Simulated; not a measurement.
def2 core potentials replace the inner electrons of Sn.

# adamantane-like cage (HSn)3(2,2,2-trifluoroethylSn)O6 (charge 0, multiplicity 1)

The numbers are results of an electronic-structure code with PBE-D3(BJ)/def2-SVP // B3LYP-D3(BJ)/def2-SVP, not measurements.

```yaml
HOMO: -6.53 eV
dipole_moment: 1.52 D
LUMO: -2.80 eV
HOMO–LUMO gap: 3.74 eV
total_energy: -1686.0082 Ha
cost: around 90 core-seconds (rough)
```

```xyz
20

Sn     0.1761     0.4813     0.3758
Sn     0.2002    -1.9054    -2.0686
Sn    -2.1521     0.5920    -2.1248
Sn    -2.3128    -1.8601     0.2695
O      1.2124    -0.7347    -0.8087
O     -0.9572     1.5651    -0.8570
O     -1.1092    -0.6917     1.3493
O     -3.2479    -0.6023    -0.9636
O     -1.0838    -2.8964    -0.9096
O     -0.9379    -0.6435    -3.1115
H      1.1856    -2.9045    -3.0255
H     -3.0695     1.6092    -3.1304
H     -3.3600    -2.8246     1.1967
C      1.2845     1.7403     1.7248
C      2.6919     1.2613     1.9645
F      3.4306     1.3165     0.8444
F      3.3132     2.0102     2.8924
F      2.7086    -0.0123     2.4023
H      0.7293     1.7442     2.6726
H      1.2979     2.7559     1.3074
```
